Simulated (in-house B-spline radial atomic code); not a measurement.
The outermost shell (largest non-relativistic mean radius) with and without relativity; Dirac values are averaged over j. Computed with a radial B-spline atomic code at the basis-set limit: non-relativistic Hartree-Fock and Dirac-Hartree-Fock, averages of the configuration (point nuclei without relativity, finite nuclei with it).

```csv
ion,configuration,outermost shell,radius non-relativistic (bohr),radius Dirac (bohr),radius change (%),level non-relativistic (eV),level Dirac (eV),spin-orbit splitting (eV)
Ne3+,[He] 2s2 2p3,2s,0.79637,0.79509,-0.16037,-117.076,-117.27,-
Cr3+,[Ar] 3d3,?,?,?,?,?,?,?
Ga3+,[Ar] 3d10,3d,0.77384,0.77692,0.39824,-65.530,-65.041,0.5344
Br3+,[Ar] 3d10 4s2 4p2,?,?,?,?,?,?,?
No3+,[Rn] 5f13,6p,1.6244,1.4921,-8.1428,-56.581,-63.528,19.616
Sg3+,[Rn] 5f14 6d3,6d,1.9191,1.9807,3.2093,-35.776,-33.711,1.4716
```

(1) Fill in the row of Cr3+.

(2) Fill in the row of Br3+.

## Answers

(1) outermost shell: 3d; radius non-relativistic (bohr): 1.0915; radius Dirac (bohr): 1.0957; radius change (%): 0.38854; level non-relativistic (eV): -48.712; level Dirac (eV): -48.439; spin-orbit splitting (eV): 0.099307.

(2) outermost shell: 4p; radius non-relativistic (bohr): 1.79; radius Dirac (bohr): 1.7815; radius change (%): -0.47378; level non-relativistic (eV): -45.541; level Dirac (eV): -45.656; spin-orbit splitting (eV): 0.70495.

Timing: 12 timed runs behind this took 0.03 to 2.2 s of wall time each (median 0.52 s), on one thread (processor not recorded).
